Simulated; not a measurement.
Reactions of `C#[C][Ga]([F])[Cl]`.

Program: an electronic-structure code. Geometries: PBE0-D4/def2-TZVP. ΔE: electronic, gas phase. CBS: MP2 limit from def2 TZ/QZ plus the TZ coupled-cluster correction, frozen cores. This one scheme is used for every species. Functionals use def2-TZVPP. B3LYP here is the variant with VWN-RPA as its local correlation; programs differ in this. Elements past krypton have def2 core potentials. For Ga, Ge, Sn outer-core shells are correlated without core-valence functions, which leaves a few kJ/mol of doubt a bond. Scalar relativity is left out up to krypton. One conformer a species, not always the lowest.

```tsv
reaction	B3LYP-D4 (kJ/mol)	ωB97X-V (kJ/mol)	r2SCAN-D4 (kJ/mol)	MP2/CBS(def2) (kJ/mol)	CCSD(T)/CBS(def2) (kJ/mol)
`C#[C][Ga]([F])[Cl]` + `SCCS` → `[F][Ga]([SH])[Cl]` + `C#CCCS`	-89	-85	-91	-83	-81
`C#[C][Ga]([F])[Cl]` + `CC(C)C` → `C[C](C)(C)[Ga]([F])[Cl]` + `C#C`	39	46	43	37	39
`C#[C][Ga]([F])[Cl]` + `CO[Si](F)(S)Cl` → `C#[C][Ga]([F])[F]` + `CO[Si](S)(Cl)Cl`	83	81	84	80	85
`C#[C][Ga]([F])[Cl]` + H₂S → `[F][Ga]([SH])[Cl]` + `C#C`	-57	-54	-58	-54	-53
`C#[C][Ga]([F])[Cl]` + GeH₄ → `[F][Ga]([Cl])[GeH3]` + `C#C`	-25	-16	-20	-15	-18
`C#[C][Ga]([F])[Cl]` + `C#[C][Al]([CH3])[F]` → `[F][Ga]([F])[Cl]` + `C#[C][Al]([CH3])[C]#C`	91	89	88	98	97
`C#[C][Ga]([F])[Cl]` + `[NH2][SnH3]` → `C#C[NH][SnH3]` + `[F][GaH][Cl]`	54	60	57	76	76
`C#[C][Ga]([F])[Cl]` + HCl → `[F][Ga]([Cl])[Cl]` + `C#C`	-72	-72	-74	-68	-67
`C#[C][Ga]([F])[Cl]` + `C=CF` → `C#C/C=C/F` + `[F][GaH][Cl]`	28	35	26	41	43
```

Largest T1 diagnostic: 0.015, for `C#[C][Ga]([F])[F]`.

Wall times of runs on species here (2 to 16 atoms): PBE0-D4/def2-TZVPP single point (23 runs), 0.2 to 4.9 s each on 2 to 4 threads, plus one NVIDIA H100 GPU for 3 of the runs; PBE0-D4/def2-TZVP vibrational analysis (20 runs), 1.5 s to 3 min each on 2 to 4 threads, plus one NVIDIA H100 GPU for one of the runs. They ran on various AMD EPYC, Arm Neoverse and Intel Xeon processors (where recorded). Some hosts and some GPUs were shared with other jobs. The program was a development build.
